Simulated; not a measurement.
`BOC[SiH2]Cl` + `CCN` → `BNCC` + `OC[SiH2]Cl`  (ligand exchange at a B–O bond)

Isolated molecules relaxed with PBE0-D4/def2-TZVP; ΔE leaves out vibrations. CBS: MP2 limit from def2 TZ/QZ plus the TZ coupled-cluster correction, frozen cores. DFT in def2-TZVPP. One conformer a species, not always the lowest.

CCSD(T)/CBS gives -2.3 kcal/mol.

Q: Another level gave -1.7 kcal/mol. Which?
A. ωB97M-V/def2-TZVPP
B. PBE/def2-TZVPP
C. HF/def2-TZVPP
D. SCS-MP2/def2-TZVPP

A: D. SCS-MP2/def2-TZVPP -1.7, PBE -3.7, HF/def2-TZVPP 0.5, ωB97M-V -2.6 kcal/mol.

Largest T1 diagnostic among the species: 0.013.

In def2-TZVPP, CCSD(T) changes the Hartree–Fock value by −2.5 kcal/mol (the triples alone add −0.3 kcal/mol) and MP2 changes it by −2.9 kcal/mol.

CCSD(T)/CBS has its own doubt, a few kJ/mol and more with outer-core shells, so smaller differences from it don't rank the levels.

Wall times of runs on species here: PBE0-D4/def2-TZVP vibrational analysis (3 runs), 47 s to 2.9 min each. They ran on 2 threads of Arm Neoverse V1 (where recorded). Some shared hosts; development build.
